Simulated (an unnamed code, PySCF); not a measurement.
C4H12B2S, singlet, at a GFN2-xTB geometry, with bond 14-6 at 1.8 times its length. Base run: CASSCF(6,5)/STO-3G in PySCF.

PySCF was given this input:
```python
from pyscf import gto, scf, mcscf
import numpy

mol = gto.Mole()
mol.atom = '''
    B     1.51783529   -0.15516864    0.01024038
    C     1.47472863   -1.66360975    0.47508772
    C     2.92102911    0.52763307   -0.24321477
    S     0.08366461    0.90836869   -0.25918929
    B    -1.52092682    0.12160313   -0.00066296
    C    -2.77465097    1.06163299   -0.21025830
    C    -1.75585679   -1.38867270    0.39583498
    H     2.47390642   -2.07641782    0.59781854
    H     0.95601763   -1.78579703    1.42468810
    H     0.95260135   -2.29536627   -0.24208328
    H     2.84991753    1.56238271   -0.56887643
    H     3.53007408    0.50641103    0.66050573
    H     3.48901213   -0.01899447   -0.99586053
    H    -3.88206904    1.12216704    1.40798103
    H    -3.42138432    0.67366231   -0.99722183
    H    -2.51405370    2.08417930   -0.47161498
    H    -1.31166702   -2.07558207   -0.32290189
    H    -2.81516968   -1.62876711    0.45940003
    H    -1.31404723   -1.62894681    1.36182675
'''
mol.basis = 'sto-3g'
mol.verbose = 4
mol.build()

mf = scf.RHF(mol)
mf.kernel()
mc = mcscf.CASSCF(mf, 5, 6)
mc.fix_spin_(ss=0.0)
mc.kernel()
occ = numpy.linalg.eigvalsh(mc.fcisolver.make_rdm1(mc.ci, mc.ncas, mc.nelecas))[::-1]
ss = mc.fcisolver.spin_square(mc.ci, mc.ncas, mc.nelecas)[0]
print('natural occupations', occ.round(4), ' <S^2>', round(ss, 4))
```

Programs used: unnamed code, PySCF; a row that names a program was run with it.

Variants of this job, named by their change:

```csv
change,ΔE vs base (mEh),natural occupations,<S^2> of the state
base,0.000,2.00 1.98 1.72 0.28 0.02,0.00
"active space = 2 electrons, 2 orbitals",11.264,1.72 0.28,0.00
code = unnamed,-7.759,-,-
solver = newton,-0.001,2.00 1.98 1.72 0.28 0.02,0.00
"active space = 8 electrons, 9 orbitals",…,…,0.00
orbitals = fixed (CASCI),42.788,2.00 2.00 1.81 0.19 0.00,0.00
"active space = 10 electrons, 9 orbitals",…,…,0.00
fix_spin_ = off,-0.001,2.00 1.98 1.72 0.28 0.02,0.00
"active space = 2 electrons, 4 orbitals",11.188,1.72 0.28 0.00 0.00,0.00
orbitals = fixed (CASCI); correction = SC-NEVPT2,…,2.00 2.00 1.81 0.19 0.00,0.00
state_average = 2 states,17.661,-,-
```

Problem. Fill in the missing entries.

Solution. 
- active space = 8 electrons, 9 orbitals, ΔE vs base (mEh): -37.440
- active space = 8 electrons, 9 orbitals, natural occupations: 1.98 1.97 1.97 1.72 0.28 0.03 0.02 0.02 0.01
- active space = 10 electrons, 9 orbitals, ΔE vs base (mEh): -30.827
- active space = 10 electrons, 9 orbitals, natural occupations: 2.00 1.98 1.98 1.98 1.72 0.28 0.02 0.02 0.02
- orbitals = fixed (CASCI); correction = SC-NEVPT2, ΔE vs base (mEh): -282.1

Active orbitals are taken around the Fermi level unless the row says otherwise; CASSCF can end in different local minima, and two programs can end on different orbitals. State-averaged rows give the lowest state.
